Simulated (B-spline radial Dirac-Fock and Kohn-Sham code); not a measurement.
## Photoelectron lines of Th³⁺ at 2750 eV

System: Th³⁺, [Rn] 5f1.

Calculated with a radial atomic solver, using a relativistic central-field model (Hartree-Slater potential of the initial state, Latter tail, multipole expansion of the photon field, Dirac-Fock thresholds). The asymmetry parameter β is from the dipole term alone. Kinetic energies are from the vacuum level. Open shells are spread statistically over j, without multiplet splitting.

```
subshell  electrons  binding (eV)  kinetic (eV)  σ (kb)     β
      4s          2        1363.2        1386.8    13.0  1.73
   4p1/2          2        1204.6        1545.4    15.3  1.51
   4p3/2          4        1000.8        1749.2    42.7  1.47
   4d3/2          4         746.0        2004.0    53.7  1.24
   4d5/2          6         708.3        2041.7    75.8  1.32
   4f5/2          6         371.9        2378.1    39.4  1.07
   4f7/2          8         362.7        2387.3    49.3  1.06
      5s          2         325.4        2424.6    3.77  1.78
   5p1/2          2         262.9        2487.1    4.11  1.67
   5p3/2          4         216.8        2533.2    10.2  1.61
   5d3/2          4         122.1        2627.9    9.57  1.36
   5d5/2          6         115.3        2634.7    13.3  1.41
   5f5/2       0.43         26.84        2723.2   0.220  1.11
   5f7/2       0.57         26.35        2723.6   0.271  1.09
      6s          2         73.43        2676.6   0.806  1.79
   6p1/2          2         53.46        2696.5   0.758  1.69
   6p3/2          4         45.31        2704.7    1.78  1.63
```

Branching ratios of the spin-orbit partners (statistical value in brackets): 4p 2.79 (2.00), 4d 1.41 (1.50), 4f 1.25 (1.33), 5p 2.48 (2.00), 5d 1.39 (1.50), 5f 1.23 (1.33), 6p 2.35 (2.00).
